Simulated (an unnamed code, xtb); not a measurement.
# Two structures of CH5B3+

We compare I, the doublet with the links of `[BH+]B[B]C`, with II, a doublet given by its coordinates. Both are isolated ions in the gas phase, relaxed with B3LYP/6-31G*; the shapes shown needn't be the lowest conformers.

I (Å):

```xyz
9

C     0.1759   -2.7553    2.0611
B    -1.6524    1.0751    2.4079
B    -1.5384   -0.2306    1.5245
B    -0.6367   -1.5292    1.8251
H    -2.1992   -0.2474    0.5199
H    -1.7599    2.0600    3.0427
H     1.2216   -2.6197    1.7416
H     0.1752   -3.0373    3.1262
H    -0.2455   -3.5996    1.4903
```

II (Å):

| atom | x (Å) | y (Å) | z (Å) |
| --- | --- | --- | --- |
| C | 0.1950 | -0.5514 | 0.2862 |
| B | -1.1614 | -0.2555 | 1.1400 |
| B | 0.4603 | 0.2183 | 1.5500 |
| B | -0.4282 | -1.8526 | 0.5798 |
| H | -2.3109 | 0.0131 | 1.1342 |
| H | 1.2623 | 0.9105 | 2.0633 |
| H | -0.6207 | 0.1339 | 2.3044 |
| H | 0.5762 | -0.2877 | -0.7065 |
| H | -0.7411 | -2.9843 | 0.5907 |

Close contacts (Å): C1–B2 1.63, C1–B3 1.50, C1–B4 1.47, B2–B3 1.74, B2–B4 1.84, C1–H8 1.10, B2–H5 1.18, B2–H7 1.34, B3–H6 1.18, B3–H7 1.32, B4–H9 1.17.

Runs give these differences E(II) − E(I): GFN2-xTB −0.356 eV; HF/STO-3G +1.018 eV (at GFN2-xTB geometries); r2SCAN-D4/def2-SVP −0.380 eV (at GFN2-xTB geometries).

Problem. Estimate which is lower in electronic energy at CCSD(T)/def2-SVP + ΔMP2/def2-TZVPP, and by roughly how much.

Solution. The CCSD(T)/def2-SVP + ΔMP2/def2-TZVPP calculation puts structure II lower, by 0.292 eV.

How the difference moves with the method:

```
                             level      geometry  E(II) − E(I) (eV)  departure from the last row (eV)  job, with rough time for the two
                          GFN2-xTB      GFN2-xTB              −0.356                            −0.064                      optimisation
                         HF/STO-3G      GFN2-xTB              +1.018                            +1.310               single point, 0.5 s
                r2SCAN-D4/def2-SVP      GFN2-xTB              −0.380                            −0.088                single point, 11 s
                      B3LYP/6-31G*  B3LYP/6-31G*              −0.046                            +0.246             optimisation, 1.8 min
                       HF/def2-SVP  B3LYP/6-31G*              +0.142                            +0.434           part of the CCSD(T) run
                      MP2/def2-SVP  B3LYP/6-31G*              −0.525                            −0.233           part of the CCSD(T) run
                  CCSD(T)/def2-SVP  B3LYP/6-31G*              −0.368                            −0.076                      single point
CCSD(T)/def2-SVP + ΔMP2/def2-TZVPP  B3LYP/6-31G*              −0.292                                                  single point, 60 s
```

HF/STO-3G, HF/def2-SVP put the two in the other order. The largest departure from CCSD(T)/def2-SVP + ΔMP2/def2-TZVPP is that of HF/STO-3G, 1.310 eV. The last row adds to CCSD(T) the change of the MP2 difference between the two basis sets, here +0.076 eV.

With harmonic frequencies from B3LYP/6-31G* (ideal gas, rigid rotor, one conformer each, 400 K, 1 atm): on the last row, ΔE + ΔZPE = −0.299 eV. A mode under 50 cm⁻¹ makes harmonic enthalpies and free energies unreliable, so none is given.

Open shells are spin-unrestricted. The correlated steps freeze 4 core orbitals. Run with the unnamed code, xtb 6.7.1; the last row on 1 thread of Arm Neoverse N1 on a shared host.
